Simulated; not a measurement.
CH3BFNOS (`OC1(S)NB1F`). Total charge 0; spin multiplicity 1.

Z-matrix (Å, degrees):
```
C
S 1 1.818
N 1 1.446 2 118.9
O 1 1.396 2 108.4 3 130.3
B 1 1.544 2 126.4 3 -64.3
H 2 1.342 1 96.7 3 75.7
H 3 1.007 1 132.8 2 63.3
H 4 0.962 1 107.9 2 57.4
F 5 1.311 1 156.3 2 -77.6
```

Give the diagnostics of a CCSD(T)/def2-TZVPP run (frozen core). (Best estimate.)

The program gave: T1 = 0.0131, largest single amplitude 0.019, largest double 0.018, (T) share of the correlation energy 4.0 %, 10 CCSD cycles. The RHF solution is stable towards an unrestricted one. T1 lies under the customary mark of 0.02 for closed shells.
